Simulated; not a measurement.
Two isomers of CH4FGaO2: A = `[OH][Ga]([OH])[CH2]F`, B = `OC[O][GaH][F]`.

Program: an electronic-structure code. Geometries: PBE0-D4/def2-TZVP. ΔE: electronic, gas phase. CCSD(T)/CBS is the MP2 limit (def2-TZVPP, def2-QZVPP) plus CCSD(T) − MP2 in def2-TZVPP, frozen cores. Functionals use def2-TZVPP. B3LYP here is the variant with VWN-RPA as its local correlation; programs differ in this. For Ga outer-core shells are correlated without core-valence functions, which leaves a few kJ/mol of doubt a bond. Scalar relativity is left out up to krypton. Each species was taken in one conformer, which may not be the lowest. Close contacts that the SMILES don't draw, and that count in the energies: Ga···O 2.12 Å in `OC[O][GaH][F]`.

A:

Z-matrix (Å, degrees):
```
C
F 1 1.391
Ga 1 1.978 2 109.6
H 1 1.094 2 108.4 3 -121.7
H 1 1.094 2 108.4 3 121.7
O 3 1.779 1 121.0 2 -179.4
O 3 1.784 1 124.5 2 0.7
H 6 0.960 3 113.1 1 -180.0
H 7 0.960 3 113.8 1 -0.1
```

B:

```xyz
9

O     0.589    0.866   -0.194
C     1.035   -0.519    0.070
O    -0.026   -1.144    0.642
Ga   -1.313    0.160    0.424
F    -1.964    0.180   -1.223
H     0.545    1.023   -1.145
H     1.346   -0.956   -0.889
H     1.893   -0.435    0.746
H    -2.105    0.825    1.569
```

(1) Which is lower in electronic energy at CCSD(T)/CBS, and by how much? (Best estimate.)

(2) Give E(B) − E(A) in kcal/mol with PBE-D4, B2PLYP, ωB97M-V, HF/def2-TZVPP, r2SCAN-D4, PBE0-D4, B3LYP-D4. (Best estimate.)

Largest T1 diagnostic: 0.014.

## Answers

(1) The program gave: B, by 6.8 kcal/mol.

(2) Computed: PBE-D4 -6.4, B2PLYP -7.0, ωB97M-V -8.8, HF/def2-TZVPP -11.2, r2SCAN-D4 -9.1, PBE0-D4 -8.1, B3LYP-D4 -6.8. None reverses the order clearly.

From PBE to PBE0 (25 % exact exchange), in def2-TZVPP and without D4, E(B) − E(A) moves by −1.9 kcal/mol. In def2-TZVPP, CCSD(T) changes the Hartree–Fock value by +2.4 kcal/mol (the triples alone add −0.1 kcal/mol) and MP2 changes it by +3.4 kcal/mol.

Wall-clock times of runs on species here (9 atoms): PBE-D4/def2-TZVPP single point (2 runs), 1.9 to 2.2 s each; r2SCAN-D4/def2-TZVPP single point (2 runs), 3.8 s each; B97M-V/def2-TZVPP single point, 7 s; wB97M-V/def2-TZVPP single point (2 runs), 9 to 9.5 s each; PBE0-D4/def2-TZVP relaxation (2 runs), 20 to 56 s each; PBE0-D4/def2-TZVP vibrational analysis, 2.2 min. They ran on 4 threads of Arm Neoverse V2 or Intel Xeon Platinum 8259CL. The hosts were shared with other jobs. The program was a development build.
